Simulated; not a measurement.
Species: CH₆O₄Si, net charge 0, singlet state. 
Structure (B3LYP-D3(BJ)/def2-TZVP minimum search):
```
Si
O 1 1.6271
C 2 1.4221 1 124.75
H 3 1.0896 2 107.89 1 -173.66
H 3 1.0920 4 109.19 2 -120.75
H 3 1.0932 4 108.86 5 -118.90
O 1 1.6353 2 106.66 3 48.80
H 7 0.9601 1 117.40 2 -161.01
O 1 1.6356 2 106.72 3 172.53
H 9 0.9604 1 117.18 2 -36.89
O 1 1.6374 2 115.32 3 -69.07
H 11 0.9605 1 117.01 2 -81.73
```
Charge 0, spin multiplicity 1.

Computed values are from the program. Cores are frozen in the correlated levels unless marked. UHF or UKS for open shells. Spin-orbit coupling is left out. No relativistic terms. Basis-set limits of correlation are two-point, X^-3; Hartree-Fock from the larger set.

| Item | Value |
|---|---|
| atomisation energy De | 1186.0 kcal/mol at CCSD(T)/CBS(cc-pV(T+d)Z,cc-pV(Q+d)Z) |
| total energy | -631.6341 Eh at CCSD(T)/CBS(cc-pV(T+d)Z,cc-pV(Q+d)Z) |
| dipole moment | 0.36 D at CCSD(T)/aug-cc-pV(D+d)Z |
| T1 diagnostic | 0.011 at CCSD/cc-pV(Q+d)Z |
